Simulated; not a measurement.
A set of 12 reactions (substitution), with CCSD(T)/CBS values in kJ/mol:

```
                                                                      reaction     ΔE
                `[CH3][Al]([C]#N)[C]#N` + `OBO` → `N#COBO` + `[CH3][AlH][C]#N`  172.6
                                    `CC([SiH3])BF` + HI → `CC([SiH3])I` + `BF`   50.3
         `COC(C)Cl` + `F[C]1(S)[NH][AlH]1` → `CS[C]1(F)[NH][AlH]1` + `CC(O)Cl`  -35.0
                             `C=CCO` + `C1N[SiH2]O1` → `OCN1CO[SiH2]1` + `C=C`    9.8
                             `CC(C)S` + `C[SiH](O)Cl` → `CO[SiH](C)Cl` + `CCS`   62.5
                               `C=C(C)C(C)=O` + `C#CN` → `C#CNC(C)=O` + `C=CC`  -15.1
                  `C[O][Mg][Cl]` + `CC(O)(O)F` → `COC(C)(O)F` + `[OH][Mg][Cl]`   -6.6
       `C[NH][In]([F])[F]` + `[SH][SnH3]` → `C[S][SnH3]` + `[NH2][In]([F])[F]`  -29.2
                                      `NCCO` + `[SiH3]S` → `NCS[SiH3]` + CH₃OH   32.1
`C[C@H](F)[C@H](F)C(F)F` + `[NH2][GaH][OH]` → `CC(F)[O][GaH][NH2]` + `FCC(F)F`    9.5
                              `C/C(F)=[CH]/[GeH3]` + NH₃ → `C/C(F)=C/N` + GeH₄   53.2
                                             `CB(N)CCl` + H–F → `FCCl` + `CBN`   90.5
```

Isolated molecules relaxed with PBE0-D4/def2-TZVP; ΔE leaves out vibrations. CCSD(T)/CBS is the MP2 limit (def2-TZVPP, def2-QZVPP) plus CCSD(T) − MP2 in def2-TZVPP, frozen cores. This one scheme is used for every species. Double bonds are as drawn, so ΔE can hold a change between cis and trans. DFT in def2-TZVPP. B3LYP here is the variant with VWN-RPA as its local correlation; programs differ in this. Elements past krypton have def2 core potentials. For Ga, Ge, I, In, Mg, Sn outer-core shells are correlated without core-valence functions, which leaves a few kJ/mol of doubt a bond. Scalar relativity is left out up to krypton. Each species was taken in one conformer, which may not be the lowest.

(1) Give the mean, mean absolute and largest difference (level minus CCSD(T)/CBS, kJ/mol) for: r2SCAN-D4, ωB97X-V, ωB97M-V, B2PLYP, PBE, r2SCAN, PBE0, B3LYP, HF/def2-TZVPP, MP2/def2-TZVPP, CCSD/def2-TZVPP, HF/def2-QZVPP, SCS-MP2/def2-QZVPP, MP2/CBS(def2). (Estimate.)

The largest T1 diagnostic in the set is 0.016, for `[NH2][In]([F])[F]` (customary mark 0.02).

CCSD(T)/CBS is a level of theory with its own doubt, and the functionals carry their triple-zeta basis error, so these figures describe this set and don't rank the functionals.

## Answers

(1) Computed: 
```tsv
level	mean	mean absolute	largest
r2SCAN-D4	-3.7	6.9	-17.1
ωB97X-V	-3.7	7.0	-17.5
ωB97M-V	-1.9	4.7	13.6
B2PLYP	-3.3	6.2	-16.5
PBE	-5.9	10.1	-25.8
r2SCAN	-3.8	7.4	-17.8
PBE0	-4.0	8.3	-21.9
B3LYP	-5.5	10.7	-26.9
HF/def2-TZVPP	-5.0	12.1	-29.9
MP2/def2-TZVPP	0.7	2.1	5.6
CCSD/def2-TZVPP	0.2	4.1	9.4
HF/def2-QZVPP	-5.2	12.3	-30.1
SCS-MP2/def2-QZVPP	-0.9	1.5	-5.3
MP2/CBS(def2)	0.8	4.5	9.2
```

Wall-clock times of runs on species here (2 to 14 atoms): PBE0-D4/def2-TZVPP single point (48 runs), 0.15 to 14 s each on 2 to 4 threads, plus one NVIDIA H100 GPU for 4 of the runs; B97M-V/def2-TZVPP single point (39 runs), 0.45 to 19 s each on 2 to 4 threads, plus one NVIDIA H100 GPU for 2 of the runs; PBE0-D4/def2-TZVP relaxation (47 runs), 0.76 s to 2.2 min each on 2 to 4 threads, plus one NVIDIA H100 GPU for 4 of the runs; PBE0-D4/def2-TZVP vibrational analysis (39 runs), 1.2 s to 5.2 min each on 2 to 4 threads, plus one NVIDIA H100 GPU for 2 of the runs. They ran on various AMD EPYC, Arm Neoverse and Intel Xeon processors (where recorded). Some hosts and some GPUs were shared with other jobs. The program was a development build.
